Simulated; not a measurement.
Neutral rutherfordium, 104 electrons, occupied as [Rn] 5f14 6d2 7s2. Method: Dirac Kohn-Sham, LDA (Slater exchange, Perdew-Wang correlation), spin-unpolarised, spherical densities, point nucleus; open shells fill j = l - 1/2 first; computed with a radial shooting solver on a logarithmic mesh with Libxc functionals.

Normalised radial functions P(r) = r R(r) (large component), r in bohr:

| r | 6p1/2 | 6p3/2 | 6d3/2 |
|---|---|---|---|
| 0.001473 | 0.0338 | 0.0039 | 0.0001 |
| 0.002029 | 0.0440 | 0.0069 | 0.0002 |
| 0.002794 | 0.0578 | 0.0119 | 0.0003 |
| 0.003848 | 0.0765 | 0.0203 | 0.0007 |
| 0.005299 | 0.1010 | 0.0340 | 0.0014 |
| 0.007298 | 0.1319 | 0.0549 | 0.0029 |
| 0.00997 | 0.1662 | 0.0841 | 0.0058 |
| 0.01373 | 0.1987 | 0.1222 | 0.0118 |
| 0.01891 | 0.2125 | 0.1611 | 0.0233 |
| 0.02604 | 0.1811 | 0.1814 | 0.0434 |
| 0.03586 | 0.0770 | 0.1505 | 0.0741 |
| 0.04938 | -0.0976 | 0.0393 | 0.1110 |
| 0.068 | -0.2621 | -0.1321 | 0.1336 |
| 0.0929 | -0.2561 | -0.2442 | 0.1061 |
| 0.1279 | 0.0211 | -0.1382 | -0.0001 |
| 0.1762 | 0.3592 | 0.1772 | -0.1400 |
| 0.2426 | 0.2805 | 0.3350 | -0.1719 |
| 0.3341 | -0.2786 | 0.0035 | 0.0021 |
| 0.4601 | -0.5670 | -0.4541 | 0.2358 |
| 0.6286 | -0.0240 | -0.3189 | 0.2358 |
| 0.8657 | 0.8067 | 0.3844 | -0.0650 |
| 1.192 | 1.0523 | 0.9058 | -0.4311 |
| 1.642 | 0.7061 | 0.8528 | -0.6307 |
| 2.261 | 0.2824 | 0.4830 | -0.6217 |
| 3.114 | 0.0655 | 0.1715 | -0.4839 |
| 4.254 | 0.0083 | 0.0374 | -0.3115 |
| 5.858 | 0.0004 | 0.0040 | -0.1565 |
| 8.067 | 0.0000 | 0.0002 | -0.0573 |
| 11.11 | 0.0000 | 0.0000 | -0.0140 |

6p1/2: eigenvalue -49.178 eV, 4 radial nodes at r = 0.0418, 0.126, 0.289, 0.634 bohr, <r> = 1.26 bohr, 90 % of the charge inside 1.82 bohr. 6p3/2: eigenvalue -28.683 eV, 4 radial nodes at r = 0.0534, 0.149, 0.335, 0.736 bohr, <r> = 1.55 bohr, 90 % of the charge inside 2.25 bohr. 6d3/2: eigenvalue -2.594 eV, 3 radial nodes at r = 0.128, 0.333, 0.819 bohr, <r> = 2.69 bohr, 90 % of the charge inside 4.39 bohr.

Time and hardware: the calculation behind this took 0.34 s on one thread (processor not recorded).
